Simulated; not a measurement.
Reactions of C5H14AlN (`C[CH2][Al]([NH2])[CH](C)C`).

Calculated with an electronic-structure code (gas phase, PBE0-D4/def2-TZVP geometries, no zero-point term in ΔE). CCSD(T)/CBS is the MP2 limit (def2-TZVPP, def2-QZVPP) plus CCSD(T) − MP2 in def2-TZVPP, frozen cores. This one scheme is used for every species, atoms too. Open shells (•) are unrestricted, without spin–orbit coupling. Spin–orbit coupling would lower the free atoms: a little for Al, C. For Ga outer-core shells are correlated without core-valence functions, so the limit isn't a true one: a few kJ/mol of doubt a bond, and 10 to 20 or more in all where bonds break to atoms. Scalar relativity is left out up to krypton. One conformer a species, not always the lowest.

Task: Order these by ΔE at CCSD(T)/CBS, lowest first. (An estimate is asked.)
A. `C[CH2][Al]([NH2])[CH](C)C` + H–F → `C[CH2][Al]([NH2])[F]` + propane
B. `C[CH2][Al]([NH2])[CH](C)C` + H₂O → `C[CH2][Al]([NH2])[OH]` + propane
C. `C[CH2][Al]([NH2])[CH](C)C` → Al• + 5 C• + 14 H• + N•
D. `C[CH2][Al]([NH2])[CH](C)C` + `NN` → `CCNN` + `C[CH](C)[AlH][NH2]`
E. `C[CH2][Al]([NH2])[CH](C)C` + NH₃ → `C[CH2][Al]([NH2])[NH2]` + propane
F. `C[CH2][Al]([NH2])[CH](C)C` + `[NH2][GaH2]` → `C[CH2][Al]([NH2])[NH2]` + `C[CH](C)[GaH2]`
G. `C[CH2][Al]([NH2])[CH](C)C` → `C[CH](C)[AlH][NH2]` + ethylene
H. `C[CH2][Al]([NH2])[CH](C)C` + `C[NH][AlH2]` → `CC[N](C)[AlH2]` + `C[CH](C)[AlH][NH2]`

Result: A (-216.3 kJ/mol), B (-160.6 kJ/mol), E (-111.4 kJ/mol), F (-29.6 kJ/mol), D (+40.3 kJ/mol), H (+49.4 kJ/mol), G (+130.6 kJ/mol), C (+7968.1 kJ/mol).

Largest T1 diagnostic: 0.018, for Al•.

Wall-clock times of runs on species here (2 to 21 atoms): PBE0-D4/def2-TZVPP single point (16 runs), 0.15 to 31 s each on 2 to 4 threads, plus one NVIDIA H100 GPU for 2 of the runs; PBE0-D4/def2-TZVP vibrational analysis (15 runs), 0.8 s to 3.3 min each on 2 to 4 threads, plus one NVIDIA H100 GPU for one of the runs. They ran on various AMD EPYC and Arm Neoverse processors (where recorded). Some hosts and some GPUs were shared with other jobs. The program was a development build.
